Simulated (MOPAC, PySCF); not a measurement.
C2H2N2, SMILES `C=NC#N`, neutral singlet in the gas phase. 

Cartesian coordinates (Å):
SMILES: N#CN=C
```xyz
6

C     -0.9507    -0.0506    -0.0826
N      0.1556    -0.5168    -0.5025
C      1.3165    -0.0278    -0.0563
N      2.3721     0.3209     0.2628
H     -1.8665    -0.4811    -0.4751
H     -1.0271     0.7554     0.6480
```
Charge 0, spin multiplicity 1.

All levels are single points at this geometry (B3LYP-D3(BJ)/def2-TZVP); Pople sets use spherical d functions. Orbital energies aren't observables, and empty levels follow the basis.

| level | HOMO (eV) | LUMO (eV) | gap (eV) | dipole (D) | vertical IE, Delta-SCF (eV) |
|---|---|---|---|---|---|
| B3LYP-D3(BJ)/def2-TZVP in PySCF | -8.34 | -2.77 | 5.56 | 4.52 | – |
| PBE-D3(BJ)/def2-TZVP in PySCF | -7.16 | -3.56 | 3.61 | 4.31 | – |
| B3LYP/3-21G in PySCF | -7.75 | -2.21 | 5.54 | 4.02 | – |
| B3LYP/6-311+G** in PySCF | -8.38 | -2.84 | 5.54 | 4.56 | – |
| B3LYP/6-31G* in PySCF | -8.02 | -2.38 | 5.65 | 4.30 | 10.79 |
| BP86/6-31G* in PySCF | -6.97 | -3.31 | 3.66 | 4.14 | – |
| M06-2X/6-31G* in PySCF | -9.69 | -1.16 | 8.53 | 4.38 | – |
| SVWN5/6-31G* in PySCF | -6.97 | -3.44 | 3.53 | 4.16 | 10.81 |
| HF/3-21G in PySCF | -11.60 | 2.05 | 13.65 | 4.67 | – |
| HF/6-31G* in PySCF | -11.69 | 1.94 | 13.63 | 5.05 | – |
| HF/STO-3G in PySCF | -9.83 | 5.17 | 15.00 | 3.48 | – |
| PM3 in MOPAC | -10.76 | -0.61 | 10.15 | 3.55 | – |
| PM6 in MOPAC | -11.00 | -1.03 | 9.98 | 4.25 | – |
